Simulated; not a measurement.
The same molecule with X = F, Cl, Br, I. PBE0-D4/def2-TZVP geometries, multiplicity 1.

Elements past krypton have def2 core potentials. Scalar relativity is left out up to krypton.

| X | molecule | mean X–C bond length / Å | LUMO energy (B3LYP/def2-TZVPP) / eV | HOMO energy (ωB97M-V/def2-TZVPP) / eV | HOMO–LUMO gap (ωB97M-V/def2-TZVPP) / eV |
| --- | --- | --- | --- | --- | --- |
| Cl | `CC(C)Cl` | 1.804 | 0.61 | -10.58 | 13.13 |
| Br | `CC(C)Br` | 1.969 | -0.14 | -10.05 | 12.20 |
| I | `CC(C)I` | 2.172 | -0.96 | -9.33 | 10.55 |

Q: Give the row for X = F, `CC(C)F`. (Best estimate.)

A: Computed: 
| X | molecule | mean X–C bond length / Å | LUMO energy (B3LYP/def2-TZVPP) / eV | HOMO energy (ωB97M-V/def2-TZVPP) / eV | HOMO–LUMO gap (ωB97M-V/def2-TZVPP) / eV |
| --- | --- | --- | --- | --- | --- |
| F | `CC(C)F` | 1.396 | 0.91 | -11.57 | 14.25 |

From F to I the mean X–C bond length rises at each step, by 0.776 Å in all; the LUMO energy (B3LYP/def2-TZVPP) falls at each step, by 1.87 eV in all; the HOMO energy (ωB97M-V/def2-TZVPP) rises at each step, by 2.24 eV in all; the HOMO–LUMO gap (ωB97M-V/def2-TZVPP) falls at each step, by 3.70 eV in all. Bonds lengthen as the atom grows down the group.

B3LYP here is the variant with VWN-RPA as its local correlation; programs differ in this.

Spin–orbit coupling is left out; it splits and shifts lone-pair levels of the heavy atoms by tenths of an eV.

Positive LUMOs are unbound, so they and the gaps depend on the basis.

Wall-clock times of runs on species here (11 atoms): PBE0-D4/def2-TZVPP single point (4 runs), 2.2 to 4.1 s each; B97M-V/def2-TZVPP single point (4 runs), 8 to 14 s each; wB97M-V/def2-TZVPP single point (4 runs), 9 to 16 s each; PBE0-D4/def2-TZVP relaxation (4 runs), 16 to 25 s each; PBE0-D4/def2-TZVP vibrational analysis (4 runs), 2 to 3.4 min each. They ran on 2 to 4 threads of Arm Neoverse V1 or Arm Neoverse V2 (where recorded). Some hosts were shared, and the program was a development build.
